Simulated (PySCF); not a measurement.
How PBE and PBE0 compare on the dipole moment of molecules with a metal or metalloid centre.

Values in D, from PySCF. Where two bases are given, the first is that of PBE. PBE0 is a level with its own limits.

| system | basis | PBE | PBE0 | PBE − PBE0 |
|---|---|---|---|---|
| Si(H)(F)(Et)(Vi) singlet | def2-TZVP | 1.88 | 1.98 | -0.11 |
| C[SiH2]O[SiH2][O][GeH3] singlet | def2-TZVP | 1.74 | 1.79 | -0.05 |
| C[Si](C)(O)S[Si](O)(O)O singlet | def2-SVP | 2.59 | 2.81 | -0.22 |
| disilylmethane singlet | def2-TZVP | 0.89 | 0.88 | 0.01 |
| Zn(Me)2 singlet | def2-TZVP | 0.00 | 0.00 | 0.00 |
| Ge(All)2(OH)2 singlet | def2-SVP | 0.26 | 0.34 | -0.08 |
| B(OH)(OEt)2 singlet | def2-SVP | 2.75 | 2.93 | -0.18 |
| [CH3][Al]([CH3])[NH][Si](C)(C)O singlet | def2-SVP | 1.67 | 1.83 | -0.16 |
| F[Si](F)(F)O[SiH](Cl)Cl singlet | def2-TZVP | 1.49 | 1.61 | -0.12 |
| Al(H)2(Ph) singlet | def2-TZVP | 1.18 | 1.09 | 0.09 |
| Sn(Me)(SeH)3 singlet | def2-TZVP | 1.05 | 1.06 | -0.01 |
| C[N]([SiH3])[Ge]([CH3])([CH3])[CH3] singlet | def2-SVP | 1.29 | 1.25 | 0.04 |
| F[SiH2]C#C[SiH3] singlet | def2-TZVP | 1.55 | 1.63 | -0.08 |
| Ge(Br)(Me)3 singlet | def2-TZVP | 2.83 | 2.92 | -0.09 |
| Si(F)(OH)(SH)2 singlet | def2-TZVP | 1.87 | 1.93 | -0.05 |
| C[Si](C)(C)S[SiH2]N singlet | def2-SVP | 0.26 | 0.42 | -0.16 |
| Ge(H)(Et)(OMe)2 singlet | def2-SVP | 1.30 | 1.46 | -0.16 |
| OB(O)[SiH2][SiH2]F singlet | def2-TZVP | 0.49 | 0.51 | -0.01 |
| F[Si](F)(F)N[Si](F)(F)F singlet | def2-TZVP | 1.98 | 2.07 | -0.09 |
| Si(Br)3(Me) singlet | def2-TZVP | 1.81 | 1.88 | -0.07 |
| F[Si](F)(F)O[SiH2]O[SiH3] singlet | def2-TZVP | 1.74 | 1.83 | -0.10 |
| Sn(CF3)3(H) singlet | def2-TZVP | 1.43 | 1.68 | -0.25 |
| Sn(F)3(Ph) singlet | def2-TZVP | 6.66 | 6.83 | -0.17 |
| Al(F)(Me)(nPr) singlet | def2-TZVP | 1.89 | 1.94 | -0.05 |

The mean difference from PBE0 is -0.09 D (median -0.09) and the mean absolute one 0.10 D (median 0.09); PBE lies above in 3 and below in 21 of 24 cases. It is closest for Zn(Me)2 singlet (0.00), Sn(Me)(SeH)3 singlet (-0.01), disilylmethane singlet (0.01) and furthest off for Sn(CF3)3(H) singlet (-0.25), C[Si](C)(O)S[Si](O)(O)O singlet (-0.22), B(OH)(OEt)2 singlet (-0.18).
